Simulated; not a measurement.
Values are calculated unless marked as measured or tabulated.
Question: Isoelectronic series with 17 electrons, each ion in its NIST ground configuration. Code: a radial shooting solver on a logarithmic mesh with Libxc functionals. Model: Dirac Kohn-Sham, PBE, spin-unpolarised, spherical densities, point nucleus; open shells fill j = l - 1/2 first. Total energies (hartree) and orbital eigenvalues (hartree) (* marks an orbital that is empty in some or all of the ions):

ion    configuration  E (hartree)     3d5/2*     3d3/2*      3p3/2      3p1/2
Cu12+   [Ne] 3s2 3p5  -1593.13900  -11.69648  -11.72084  -14.15509  -14.29368
Ge15+   [Ne] 3s2 3p5  -1988.21301  -17.27209  -17.31633  -20.18709  -20.41843
Br18+   [Ne] 3s2 3p5  -2429.09970  -23.85665  -23.93057  -27.23490  -27.59891
Sr21+   [Ne] 3s2 3p5  -2916.42072  -31.44677  -31.56287  -35.29981  -35.84684
Nb24+   [Ne] 3s2 3p5  -3450.88021  -40.04065  -40.21450  -44.38435  -45.17674
Ru27+   [Ne] 3s2 3p5  -4033.26986  -49.63745  -49.88803  -54.49201  -55.60571
Ag30+   [Ne] 3s2 3p5  -4664.47552  -60.23692  -60.58697  -65.62704  -67.15343
Sn33+   [Ne] 3s2 3p5  -5345.48532  -71.83925  -72.31564  -77.79436  -79.84227
I36+    [Ne] 3s2 3p5  -6077.39939  -84.44497  -85.07907  -90.99951  -93.69740
Ba39+   [Ne] 3s2 3p5   -6861.4413  -98.05486  -98.88291  -105.2486  -108.7471
Sm45+   [Ne] 3s2 3p5   -8591.5040  -128.2913  -129.6375  -136.9059  -142.5604
Tb48+   [Ne] 3s2 3p5   -9540.7240  -144.9204  -146.6025  -154.3292  -161.3988
Er51+   [Ne] 3s2 3p5  -10548.5122  -162.5587  -164.6365  -172.8265  -181.5823
Lu54+   [Ne] 3s2 3p5  -11616.9708  -181.2078  -183.7481  -192.4069  -203.1604
W57+    [Ne] 3s2 3p5  -12748.4572  -200.8694  -203.9463  -213.0796  -226.1885
Ir60+   [Ne] 3s2 3p5  -13945.6231  -221.5454  -225.2410  -234.8549  -250.7289
Hg63+   [Ne] 3s2 3p5  -15211.4642  -243.2376  -247.6424  -257.7433  -276.8518
Bi66+   [Ne] 3s2 3p5  -16549.3806  -265.9482  -271.1614  -281.7559  -304.6370
Rn69+   [Ne] 3s2 3p5  -17963.2528  -289.6790  -295.8095  -306.9044  -334.1752
Ac72+   [Ne] 3s2 3p5  -19457.5377  -314.4322  -321.5985  -333.2011  -365.5701
U75+    [Ne] 3s2 3p5  -21037.3923  -340.2097  -348.5410  -360.6586  -398.9417
Am78+   [Ne] 3s2 3p5  -22708.8342  -367.0136  -376.6500  -389.2901  -434.4288
Cf81+   [Ne] 3s2 3p5  -24478.9545  -394.8457  -405.9390  -419.1091  -472.1945

Estimate the row of Pr42+ ([Ne] 3s2 3p5).

Answer: E (hartree) -7698.9716; 3d5/2* -112.6699; 3d3/2* -113.7334; 3p3/2 -120.5483; 3p1/2 -125.0230.

Timing: 24 timed runs behind this needed 0.07 to 0.08 s of wall time each (median 0.07 s), on one thread (processor not recorded).
